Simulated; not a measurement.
Question: Name a neutral molecule of B, C, O, S, Si and H with HOMO energy (ωB97M-V/def2-TZVPP) between -8.70 and -8.40 eV and size of the dipole moment (ωB97M-V/def2-TZVPP) between 2.00 and 2.30 D (PBE0-D4/def2-TZVP geometry).

Answer: `[SiH3]OBC=S` (-8.70 eV, 2.24 D). Other molecules can fit too; these were computed, each in one conformer that needn't be the lowest.

Wall-clock times of runs on this molecule (10 atoms): PBE0-D4/def2-TZVPP single point, 1.5 s; PBE0-D4/def2-TZVP relaxation, 1.7 min. They ran on 4 threads of Intel Xeon 6975P-C. The hosts were shared, and the program was a development build.
